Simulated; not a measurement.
Question: These are the eigenvalues of the occupied orbitals of an atom or ion with whole-number occupations (Ry). All-electron calculation, scalar-relativistic Kohn-Sham, SCAN, spin-polarised, spherical densities, finite nucleus; meta-GGA in the generalised Kohn-Sham scheme; Fermi nuclear charge, rms radius of each element as measured or else 0.836 A^(1/3) + 0.57 fm. Program: a radial shooting solver on a logarithmic mesh with Libxc functionals.

1s up: -8353.467
1s down: -8353.421
2s up: -1596.102
2s down: -1596.072
2p up: -1339.194
2p down: -1339.149
3s up: -436.5589
3s down: -436.5227
3p up: -364.6752
3p down: -364.6341
3d up: -301.0758
3d down: -301.0296
4s up: -143.9112
4s down: -143.8624
4p up: -120.1612
4p down: -120.1222
4d up: -95.80252
4d down: -95.74525
4f up: -70.02471
4f down: -69.94410
5s up: -62.99588
5s down: -62.63532
5p up: -54.76520
5p down: -54.36748

Which element is it, and in what charge state? The configuration may be excited. Open shells, if any, are filled with parallel spins first.

Answer: Z = 91, protactinium, charge +25: Pa25+ in [Kr] 4d10 4f14 5s2 5p4. The list shows which subshells hold electrons but not how many an open one holds; the 1s level, -4176.7 hartree, gives Z - s = 91.4 by -(Z - s)^2/2, which with screening and relativity narrows Z to a few neighbours, and the depths of the outer levels then fix element, charge and occupations together.

Run time: the calculation behind this took 0.21 s of wall time on one thread (processor not recorded).
